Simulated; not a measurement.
Geometry optimisation, DFT LDA, scalar-relativistic, plane waves, PAW.

Input:

```yaml
crystal:
  lattice:
    - [7.53, 0.0, 0.0]
    - [-3.765, 6.521171, 0.0]
    - [0.0, 0.0, 11.0]
  atoms:
    - { symbol: B, position: [0.0, 0.0, 0.09090909] }
    - { symbol: "N", position: [0.22222222, 0.11111112, 0.09090909] }
    - { symbol: B, position: [1.0e-08, 0.33333335, 0.09090909] }
    - { symbol: "N", position: [0.22222223, 0.44444446, 0.09090909] }
    - { symbol: B, position: [1.0e-08, 0.6666667, 0.09090909] }
    - { symbol: "N", position: [0.22222224, 0.77777781, 0.09090909] }
    - { symbol: B, position: [0.33333333, 0.0, 0.09090909] }
    - { symbol: "N", position: [0.55555556, 0.11111112, 0.09090909] }
    - { symbol: B, position: [0.33333334, 0.33333335, 0.09090909] }
    - { symbol: "N", position: [0.55555557, 0.44444446, 0.09090909] }
    - { symbol: B, position: [0.33333335, 0.6666667, 0.09090909] }
    - { symbol: "N", position: [0.55555557, 0.77777781, 0.09090909] }
    - { symbol: B, position: [0.66666667, 0.0, 0.09090909] }
    - { symbol: "N", position: [0.88888889, 0.11111112, 0.09090909] }
    - { symbol: B, position: [0.66666667, 0.33333335, 0.09090909] }
    - { symbol: "N", position: [0.8888889, 0.44444446, 0.09090909] }
    - { symbol: B, position: [0.66666668, 0.6666667, 0.09090909] }
    - { symbol: "N", position: [0.88888891, 0.77777781, 0.09090909] }
    - { symbol: "N", position: [1.03703706, 0.85185189, 0.18818182] }
    - { symbol: H, position: [1.02493317, 0.83764605, 0.28181818] }
basis:
  ecutwfc: 420.0
kpoints:
  mp_grid: { grid: [2, 2, 1] }
hamiltonian:
  xc: lda
scf:
  occupations: { method: fermi_dirac, width: 0.02 }
  lower_state_search: "off"
relax:
  f_tol: 0.03
  max_steps: 60
  adjacent_minimum: "off"
```

Command:

```bash
$ dft run input.yaml --threads 1 --pin off --max-ram 3072MiB --backend cpu --events-out ev --progress --plain --runs-dir out
```

Q: Where does it end, and by what steps?

A: The forces met the threshold. Limits of this set-up: slab without dipole correction, open-shell adsorbate without spin. After 10 steps the energy has fallen by 4.369 eV; H20 moved furthest, 1.32 Å.

| step | energy less start (eV) | largest force component (eV/Å) | accepted |
| --- | --- | --- | --- |
| 0 | 0.0000 | 6.523 | yes |
| 1 | -2.1909 | 2.813 | yes |
| 2 | -3.1799 | 1.606 | yes |
| 3 | -3.6588 | 1.107 | yes |
| 4 | -3.9465 | 0.941 | yes |
| 5 | -4.1768 | 0.643 | yes |
| 6 | -4.3103 | 0.333 | yes |
| 7 | -4.3640 | 0.300 | yes |
| 8 | -4.3615 | 0.588 | no |
| 9 | -4.3684 | 0.046 | yes |
| 10 | -4.3690 | 0.012 | yes |

```xyz
20
Lattice="7.5300 0.0000 0.0000 -3.7650 6.5212 0.0000 0.0000 0.0000 11.0000" Properties=species:S:1:pos:R:3
B 0.116 0.037 1.205
N 1.368 0.781 0.994
B -1.171 2.218 1.144
N 0.087 2.945 1.047
B -2.417 4.423 1.201
N -1.146 5.136 0.994
B 2.617 0.058 0.962
N 3.873 0.783 0.963
B 1.334 2.207 0.971
N 2.593 2.937 0.889
B 0.072 4.394 0.972
N 1.334 5.119 0.890
B 5.123 0.058 1.005
N 6.364 0.769 1.169
B 3.870 2.227 1.004
N 5.106 2.948 1.167
B 2.528 4.354 0.791
N 3.814 5.096 0.757
N 4.164 5.301 2.237
H 3.421 4.874 2.809
```

Run time: 60 s on 1 thread of Arm Neoverse V1 (shared host), peak memory 0.57 GiB.
